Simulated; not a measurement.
Species: U81+. Configuration: [Ne] 3s1 (the NIST ground configuration). Method: scalar-relativistic Kohn-Sham, PBE, spin-unpolarised, spherical densities, finite nucleus; Fermi nuclear charge, rms radius 5.8571 fm; computed with a radial shooting solver on a logarithmic mesh with Libxc functionals.

Unscreened Slater integrals over Kohn-Sham orbitals (hartree).

| integral | value |
|---|---|
| F0(3s,3s) | 6.5615 |
| F0(3s,2p) | 8.5472 |
| G1(3s,2p) | 0.92809 |
| F0(3s,2s) | 8.4469 |
| G0(3s,2s) | 0.75691 |
| F0(3s,1s) | 10.070 |
| G0(3s,1s) | 0.58388 |
| F0(2p,2p) | 17.362 |
| F2(2p,2p) | 8.1657 |
| F0(2p,2s) | 16.512 |
| G1(2p,2s) | 9.6052 |
| F0(2p,1s) | 23.790 |
| G1(2p,1s) | 4.4915 |
| F0(2s,2s) | 16.014 |
| F0(2s,1s) | 22.938 |
| G0(2s,1s) | 2.4902 |
| F0(1s,1s) | 70.405 |

Time and hardware: the run behind this needed 0.05 s of wall time on one thread (processor not recorded).
